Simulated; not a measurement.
Harmonic frequencies (cm⁻¹) at PBE0-D4/def2-TZVP from the program: 73, 73, 118, 289, 407, 407, 725, 725, 2261.

(1) Which molecule is it?
A. `Cl[Si](Cl)(I)I`
B. `F[Si](F)(Br)Br`
C. `C#C[SiH](F)F`
D. `I[SiH](I)I`

Results:

(1) D.

Wall-clock times of runs on species here: PBE0-D4/def2-TZVP vibrational analysis (4 runs), 66 s to 2.4 min each. They ran on 2 to 4 threads of Arm Neoverse V1 or Intel Xeon 6975P-C (where recorded). Some shared hosts; development build.
